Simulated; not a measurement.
Reactions of `BCBCl`.

Program: an electronic-structure code. Geometries: PBE0-D4/def2-TZVP. ΔE: electronic, gas phase. CCSD(T)/CBS is the MP2 limit (def2-TZVPP, def2-QZVPP) plus CCSD(T) − MP2 in def2-TZVPP, frozen cores. This one scheme is used for every species. DFT in def2-TZVPP. B3LYP here is the variant with VWN-RPA as its local correlation; programs differ in this. def2 core potentials past Kr. For Br, Ga, I, Sb outer-core shells are correlated without core-valence functions, which leaves a few kJ/mol of doubt a bond. Scalar relativity is left out up to krypton. One conformer a species, not always the lowest. Close contacts that the SMILES don't draw, and that count in the energies: I···B 2.50 Å in `BCI`.

```csv
reaction,CCSD/CBS(def2) (kJ/mol),MP2/CBS(def2) (kJ/mol),B3LYP-D4 (kJ/mol),CCSD(T)/CBS(def2) (kJ/mol)
`BCBCl` + `[SbH3]` → `Cl[BH][SbH2]` + `BC`,15,11,20,14
`BCBCl` + `C=CCN[SiH3]` → `BN([SiH3])CC=C` + `CBCl`,-130,-134,-134,-132
`BCBCl` + `[BH2][GaH][F]` → `[BH2][Ga]([BH2])[F]` + `CBCl`,27,34,30,29
`BCBCl` + H₂ → BH₃ + `CBCl`,-3,7,0,2
`BCBCl` + HCl → `BCCl` + `BCl`,95,100,92,96
`BCBCl` + `OCC(F)(F)F` → `FC(F)(F)COBCl` + `BC`,-112,-110,-117,-111
`BCBCl` + HI → `BCI` + `BCl`,44,33,47,38
`BCBCl` + `O=CC[SiH2]O` → `BC[SiH2]O` + `O=CCBCl`,8,11,11,10
`BCBCl` + HBr → `ClBBr` + `BC`,-57,-61,-56,-57
`BCBCl` + `OC(F)(F)F` → `FC(F)(F)OBCl` + `BC`,-95,-91,-98,-94
```

Largest T1 diagnostic: 0.015, for `Cl[BH][SbH2]`.

Wall-clock times of runs on species here (2 to 16 atoms): PBE0-D4/def2-TZVPP single point (25 runs), 0.05 to 5.5 s each on 2 to 4 threads, plus one NVIDIA H100 GPU for one of the runs; PBE0-D4/def2-TZVP vibrational analysis (22 runs), 0.15 s to 4.2 min each on 2 to 4 threads. They ran on various AMD EPYC, Arm Neoverse and Intel Xeon processors (where recorded). Some hosts and some GPUs were shared, and the program was a development build.
